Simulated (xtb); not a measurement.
xtb input (GFN2-xTB):

```bash
xtb mol.xyz --gfn 2 --sp --chrg 0 --uhf 1
```
mol.xyz:
```
19

C      0.32653358     0.28800857     1.49978023
C      0.07660885     1.47996420     0.60660697
N     -0.02856036     0.98555657    -0.78533335
C     -1.27069617     0.21614313    -0.89585177
C     -1.29340836    -0.87772188     0.21601798
N      0.02015087    -0.94646950     0.87281679
C      1.04916856    -1.18239844    -0.16428736
C      1.09854952     0.08714903    -1.07860875
H      1.20660302     0.26249369     2.13525301
H     -0.84468863     2.02846223     0.82982699
H      0.90002961     2.19683247     0.67992111
H     -2.11906588     0.89591767    -0.79783925
H     -1.31164107    -0.22614467    -1.89301649
H     -2.03568536    -0.65277098     0.98096843
H     -1.52421506    -1.86202235    -0.19540449
H      2.00990374    -1.35826415     0.32173719
H      0.78203166    -2.08369656    -0.72148494
H      1.05145951    -0.18524448    -2.13453666
H      2.02359928     0.64396023    -0.91975293
```

Output:

```
           -------------------------------------------------
          |                Calculation Setup                |
           -------------------------------------------------

           -------------------------------------------------
          |                 G F N 2 - x T B                 |
           -------------------------------------------------

        Reference                      10.1021/acs.jctc.8b01176
      * Hamiltonian:
        H0-scaling (s, p, d)           1.850000    2.230000    2.230000
        zeta-weighting                 0.500000
      * Dispersion:
        s8                             2.700000
        a1                             0.520000
        a2                             5.000000
        s9                             5.000000
      * Repulsion:
        kExp                           1.500000    1.000000
        rExp                           1.000000
      * Coulomb:
        alpha                          2.000000
        third order                    shell-resolved
        anisotropic                    true
        a3                             3.000000
        a5                             4.000000
        cn-shift                       1.200000
        cn-exp                         4.000000
        max-rad                        5.000000

          ...................................................
          :                      SETUP                      :
          :.................................................:
          :  # basis functions                  43          :
          :  # atomic orbitals                  43          :
          :  # shells                           27          :
          :  # electrons                        45          :
          :  max. iterations                   250          :
          :  Hamiltonian                  GFN2-xTB          :
          :  restarted?                      false          :
          :  GBSA solvation                  false          :
          :  PC potential                    false          :
          :  electronic temp.          300.0000000     K    :
          :  accuracy                    1.0000000          :
          :  -> integral cutoff          0.2500000E+02      :
          :  -> integral neglect         0.1000000E-07      :
          :  -> SCF convergence          0.1000000E-05 Eh   :
          :  -> wf. convergence          0.1000000E-03 e    :
          :  Broyden damping             0.4000000          :
          :  net charge                          0          :
          :  unpaired electrons                  1          :
          ...................................................

 iter      E             dE          RMSdq      gap      omega  full diag
   1    -24.4732303 -0.244732E+02  0.255E+00    8.52       0.0  T
   2    -24.5083522 -0.351219E-01  0.187E+00    7.47       1.0  T
   3    -24.5146277 -0.627547E-02  0.992E-01    8.11       1.0  T
   4    -24.5158290 -0.120135E-02  0.284E-01    7.77       1.0  T
   5    -24.5163977 -0.568710E-03  0.491E-02    7.86       1.0  T
   6    -24.5163994 -0.166351E-05  0.227E-02    7.86       1.0  T
   7    -24.5164002 -0.801365E-06  0.230E-03    7.86      10.0  T
   8    -24.5164003 -0.559844E-07  0.806E-04    7.86      28.5  T
   9    -24.5164003 -0.283229E-09  0.177E-04    7.86     129.4  T

   *** convergence criteria satisfied after 9 iterations ***

         #    Occupation            Energy/Eh            Energy/eV
      -------------------------------------------------------------
         1        2.0000           -0.6612705             -17.9941
       ...           ...                  ...                  ...
        17        2.0000           -0.4709723             -12.8158
        18        2.0000           -0.4529664             -12.3258
        19        2.0000           -0.4332926             -11.7905
        20        2.0000           -0.4281404             -11.6503
        21        2.0000           -0.3981913             -10.8353
        22        2.0000           -0.3462139              -9.4210
        23        1.0000           -0.2901019              -7.8941 (HOMO)
        24                         -0.0012045              -0.0328 (LUMO)
        25                          0.0390611               1.0629
        26                          0.0470862               1.2813
        27                          0.0601078               1.6356
        28                          0.0727181               1.9788
       ...                                ...                  ...
        43                          0.3259027               8.8683
      -------------------------------------------------------------
                  HL-Gap            0.2888974 Eh            7.8613 eV
             Fermi-level           -0.2319055 Eh           -6.3105 eV

 SCC (total)                   0 d,  0 h,  0 min,  0.012 sec
 SCC setup                      ...        0 min,  0.000 sec (  0.688%)
 Dispersion                     ...        0 min,  0.000 sec (  0.887%)
 classical contributions        ...        0 min,  0.000 sec (  0.182%)
 integral evaluation            ...        0 min,  0.001 sec ( 10.849%)
 iterations                     ...        0 min,  0.007 sec ( 61.640%)
 molecular gradient             ...        0 min,  0.003 sec ( 24.763%)
 printout                       ...        0 min,  0.000 sec (  0.923%)

         :::::::::::::::::::::::::::::::::::::::::::::::::::::
         ::                     SUMMARY                     ::
         :::::::::::::::::::::::::::::::::::::::::::::::::::::
         :: total energy             -24.234479274171 Eh    ::
         :: gradient norm              0.023401950358 Eh/a0 ::
         :: HOMO-LUMO gap              7.861297119703 eV    ::
         ::.................................................::
         :: SCC energy               -24.516353486103 Eh    ::
         :: -> isotropic ES            0.011210512138 Eh    ::
         :: -> anisotropic ES          0.005847016804 Eh    ::
         :: -> anisotropic XC          0.017396843087 Eh    ::
         :: -> dispersion             -0.015444379094 Eh    ::
         :: repulsion energy           0.281874211933 Eh    ::
         :: add. restraining           0.000000000000 Eh    ::
         :: total charge              -0.000000000000 e     ::
         :::::::::::::::::::::::::::::::::::::::::::::::::::::

           -------------------------------------------------
          |                Property Printout                |
           -------------------------------------------------

    * Orbital Energies and Occupations

         #    Occupation            Energy/Eh            Energy/eV
      -------------------------------------------------------------
         1        2.0000           -0.6612705             -17.9941
       ...           ...                  ...                  ...
        11        2.0000           -0.5243780             -14.2691
        12        2.0000           -0.4891592             -13.3107
        13        2.0000           -0.4875257             -13.2662
        14        2.0000           -0.4844710             -13.1831
        15        2.0000           -0.4806368             -13.0788
        16        2.0000           -0.4788252             -13.0295
        17        2.0000           -0.4709723             -12.8158
        18        2.0000           -0.4529664             -12.3258
        19        2.0000           -0.4332926             -11.7905
        20        2.0000           -0.4281404             -11.6503
        21        2.0000           -0.3981913             -10.8353
        22        2.0000           -0.3462139              -9.4210
        23        1.0000           -0.2901019              -7.8941 (HOMO)
        24                         -0.0012045              -0.0328 (LUMO)
        25                          0.0390611               1.0629
        26                          0.0470862               1.2813
        27                          0.0601078               1.6356
        28                          0.0727181               1.9788
        29                          0.0841611               2.2901
        30                          0.1202987               3.2735
        31                          0.1257055               3.4206
        32                          0.1325747               3.6075
        33                          0.1461628               3.9773
        34                          0.1608129               4.3759
       ...                                ...                  ...
        43                          0.3259027               8.8683
      -------------------------------------------------------------
                  HL-Gap            0.2888974 Eh            7.8613 eV
             Fermi-level           -0.2319055 Eh           -6.3105 eV

     #   Z          covCN         q      C6AA      α(0)
     1   6 C        2.875    -0.054    29.335     8.879
     2   6 C        3.768     0.010    20.438     6.443
     3   7 N        2.726    -0.179    24.880     7.408
     4   6 C        3.771     0.006    20.510     6.454
     5   6 C        3.770     0.003    20.563     6.462
     6   7 N        2.728    -0.152    24.281     7.318
     7   6 C        3.781     0.006    20.503     6.450
     8   6 C        3.763     0.006    20.519     6.457
     9   1 H        0.925     0.009     2.910     2.667
    10   1 H        0.924     0.039     2.468     2.457
    11   1 H        0.924     0.036     2.501     2.473
    12   1 H        0.924     0.034     2.523     2.484
    13   1 H        0.924     0.031     2.566     2.505
    14   1 H        0.925     0.040     2.447     2.446
    15   1 H        0.924     0.031     2.567     2.505
    16   1 H        0.924     0.036     2.501     2.473
    17   1 H        0.924     0.031     2.572     2.508
    18   1 H        0.924     0.033     2.548     2.496
    19   1 H        0.924     0.033     2.542     2.493

 Mol. C6AA /au·bohr⁶  :       3077.787389
 Mol. C8AA /au·bohr⁸  :      66695.623355
 Mol. α(0) /au        :         83.380735

Wiberg/Mayer (AO) data.
largest (>0.10) Wiberg bond orders for each atom

 ---------------------------------------------------------------------------
     #   Z sym  total        # sym  WBO       # sym  WBO       # sym  WBO
 ---------------------------------------------------------------------------
     1   6 C    3.378 --     6 N    1.158     2 C    1.033     9 H    0.970
     2   6 C    3.981 --     1 C    1.033     3 N    0.979    11 H    0.960
                            10 H    0.956
     3   7 N    3.163 --     8 C    1.009     4 C    1.008     2 C    0.979
     4   6 C    3.986 --     3 N    1.008    13 H    0.977    12 H    0.975
                             5 C    0.968
     5   6 C    3.987 --     6 N    1.005    14 H    0.978    15 H    0.975
                             4 C    0.968
     6   7 N    3.231 --     1 C    1.158     5 C    1.005     7 C    0.969
     7   6 C    3.981 --    16 H    0.977    17 H    0.974     8 C    0.972
                             6 N    0.969
     8   6 C    3.987 --     3 N    1.009    19 H    0.978    18 H    0.974
                             7 C    0.972
     9   1 H    1.000 --     1 C    0.970
    10   1 H    0.998 --     2 C    0.956
    11   1 H    0.998 --     2 C    0.960
    12   1 H    0.999 --     4 C    0.975
    13   1 H    0.999 --     4 C    0.977
    14   1 H    0.998 --     5 C    0.978
    15   1 H    0.999 --     5 C    0.975
    16   1 H    0.999 --     7 C    0.977
    17   1 H    0.999 --     7 C    0.974
    18   1 H    0.999 --     8 C    0.974
    19   1 H    0.999 --     8 C    0.978
 ---------------------------------------------------------------------------

Topologies differ in total number of bonds
Writing topology from bond orders to xtbtopo.mol
Note: The following floating-point exceptions are signalling: IEEE_UNDERFLOW_FLAG IEEE_DENORMAL
normal termination of xtb

molecular dipole:
                 x           y           z       tot (Debye)
 q only:       -0.092      -0.076      -0.317
   full:        0.024      -0.132      -0.460       1.218
molecular quadrupole (traceless):
                xx          xy          yy          xz          yz          zz
 q only:        2.154      -0.100      -0.272      -0.431       1.991      -1.882
  q+dip:        4.105       0.043      -0.828       0.521       4.212      -3.276
   full:        4.315       0.086      -1.122       0.197       4.357      -3.193

           -------------------------------------------------
          | TOTAL ENERGY              -24.234479274171 Eh   |
          | GRADIENT NORM               0.023401950358 Eh/α |
          | HOMO-LUMO GAP               7.861297119703 eV   |
           -------------------------------------------------

------------------------------------------------------------------------
------------------------------------------------------------------------
 total:
 SCF:
```
